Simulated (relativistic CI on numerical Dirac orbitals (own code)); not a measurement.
## What each ingredient does to the levels of Ra⁵²⁺

Base calculation: Dirac-Coulomb-Breit CI, separate exchange-only KLI orbitals for each configuration, a model potential for QED, unscaled Slater integrals.

Configuration list (outside the closed core [Ar] 3d10): 4s2 4p6, 4s2 4p5 4d, 4s2 4p5 4f, 4s 4p6 4d, 4s 4p6 4f, 4p6 4d 4f, 4s2 4p5 5s, 4p6 4d2, 4p5 4d3, 4p5 4d2 4f, 4p5 4d2 5s, 4p6 4f2, 4p5 4d 4f2, 4p5 4f3, 4p5 4f2 5s. Double excitations out of closed p, d and f shells are left out; levels of such configurations are missing from the list, as are those of other unlisted configurations, and high levels can miss mixing partners.

The lowest level and the first level of each name with at least 55 % of one term (blank where a level has no safe partner in the second run):

| Level | Base (eV) | Shift (eV) |
| --- | --- | --- |
| 4s2 4p6 1S_0 | 0.000 | 0.000 |
| 4s2 4p5 4d 3P°_0 | 198.828 | +1.251 |
| 4s2 4p5 4d 3P°_1 | 205.930 | +0.693 |
| 4s2 4p5 4d 3F°_3 | 208.657 | +0.279 |
| 4s2 4p5 4d 3F°_4 | 252.586 | +0.681 |
| 4s2 4p5 4d 3D°_3 | 262.905 | -0.372 |
| 4s2 4p5 4d 3F°_2 | 441.863 | +0.561 |
| 4s2 4p5 4f 3D_1 | 496.714 | +1.451 |
| 4s2 4p5 4f 3D_2 | 504.346 | +0.771 |
| 4s2 4p5 4f 3G_4 | 506.404 | +0.188 |
| 4s2 4p5 4f 3G_5 | 517.396 | +0.424 |
| 4s2 4p5 4f 3F_4 | 526.278 | -0.450 |
| 4s2 4p5 4f 1D_2 | 527.847 | -0.718 |
| 4s 4p6 4d 3D_1 | 602.748 | -0.218 |

At this charge energies of transitions that change n are usually good to better than 1 %, and those within a shell (Δn = 0) to a few per cent.

(1) One thing was changed in a second run, which moved the levels as shown. Which?
A. QED terms removed
B. non-relativistic limit
C. Breit term removed
D. configuration mixing switched off
E. valence Slater integrals scaled by 0.9

## Answers

(1) E. Valence Slater integrals scaled by 0.9. Scaling acts on the splittings between terms and on the mixing, and leaves the fine structure of pure LS terms nearly alone; in jj coupling it moves the levels of one term differently.

LS names give the leading component of a level, which can be under half, so a name can repeat, a term be missing and a line seem to break the LS rules.

Run times: of two timed runs behind this, the shorter took 1.7 s of wall time and the longer 1.8 s, on one thread of AMD EPYC 7R43 (Zen 3). The hosts were shared with other jobs, which can slow a run.
